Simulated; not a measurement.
## CH5BFGe: structure from calculated spectroscopic constants

These gas-phase data were calculated for one isomer of CH5BFGe at B3LYP/6-31G* (harmonic, unscaled wavenumbers; equilibrium rotational constants with average atomic masses):

```
rotational constants            : 8.325, 2.469, 1.931 GHz
all wavenumbers above 1500 cm⁻¹ : 3134, 3079, 3027, 2118, 2092
```

Candidates:

(1) `FB[CH2][GeH2]`, a doublet
(2) `[CH3][GeH][BH]F`, a doublet
(3) `C[B](F)[GeH2]`, a doublet

Question: Which structure fits?

Answer: Candidate (3). No mode falls between 2350 and 2900 cm⁻¹, where the B–H stretch of (1), (2) would stand.

The same quantities for all candidates:

|  | rotational constants (GHz) | wavenumbers above 1500 cm⁻¹ | E above the lowest, B3LYP/6-31G* (kcal/mol) |
| --- | --- | --- | --- |
| (1) | 12.48, 2.027, 1.889 | 3152, 3086, 2646, 2075, 2034 | 3.7 |
| (2) | 9.309, 2.686, 2.113 | 3161, 3144, 3065, 2646, 2100 | 7.0 |
| (3) | 8.325, 2.469, 1.931 | 3134, 3079, 3027, 2118, 2092 | 0.0 |

Harmonic stretches to hydrogen usually lie a few per cent above observed fundamentals. Each candidate is one conformer. Open shells are spin-unrestricted. Programs: an electronic-structure code.

Cost: 6 timed runs behind this (inputs of 9 atoms) took 20 to 71 s of wall time each (median 62 s), on 2 threads of Intel Xeon 6975P-C (Granite Rapids). Launch command: `dft run input.yaml --threads 2 --pin off --max-ram 4350MiB --events-out events.jsonl --progress --plain --runs-dir runs`. The hosts were shared with other jobs. The program was a development build.
